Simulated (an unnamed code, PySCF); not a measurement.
In(H)2(OH)(HOMe) (CH₇InO₂), SMILES CO.[OH][InH2] (of its parts, which are bonded in the computed structure), neutral, multiplicity 1. Atoms are numbered in the order given.

```xyz
11

In    -0.8002    -0.1300    -0.2287
H     -1.5983    -1.0076     1.0313
H     -0.9503    -0.2321    -1.9545
O      0.0014     1.6121     0.4918
H      0.2371     2.2185    -0.2232
C      2.2936    -0.4555     0.9146
O      1.3718    -1.1102     0.0319
H      2.2838    -0.9175     1.9156
H      1.9345     0.5806     0.9912
H      3.3140    -0.4853     0.4988
H      1.5151    -2.0654     0.0310
```
Charge 0, spin multiplicity 1.

Geometry: B3LYP-D3(BJ)/def2-SVP. The structure was generated by enumeration; whether it is a known compound was not checked. The def2 effective core potentials stand for the cores of In; spin–orbit coupling is left out.

Two levels are set side by side: PBE-D3(BJ)/def2-SVP (unnamed code) and B3LYP-D3(BJ)/def2-SVP (unnamed code). Each level has its own optimised geometry; the coordinates shown are those of the second. Frequencies come from the Hessian of PySCF at each geometry. Differences are taken from unrounded values.

| quantity | B3LYP-D3(BJ) | PBE-D3(BJ) | PBE-D3(BJ) minus B3LYP-D3(BJ) |
|---|---|---|---|
| mean bond length (Å) | 1.458 | 1.468 | 0.010 |
| bond In1–O4 (Å) | 2.049 | 2.063 | 0.014 |
| bond In1–O7 (Å) | 2.397 | 2.417 | 0.020 |
| bond C6–O7 (Å) | 1.434 | 1.439 | 0.005 |
| bond In1–H2 (Å) | 1.731 | 1.737 | 0.007 |
| bond In1–H3 (Å) | 1.735 | 1.741 | 0.006 |
| bond O4–H5 (Å) | 0.967 | 0.976 | 0.009 |
| bond C6–H8 (Å) | 1.103 | 1.111 | 0.008 |
| bond C6–H9 (Å) | 1.099 | 1.110 | 0.010 |
| bond C6–H10 (Å) | 1.102 | 1.111 | 0.008 |
| bond O7–H11 (Å) | 0.966 | 0.974 | 0.008 |
| highest harmonic wavenumber (cm⁻¹) | 3832 | 3723 | -109 |
| mean harmonic wavenumber (cm⁻¹) | 1270 | 1238 | -33 |
| zero-point energy (kcal/mol) | 49.04 | 47.77 | -1.27 |

Exact exchange shortens and stiffens bonds; PBE has none. Differences between two approximate levels are no errors against the true value.
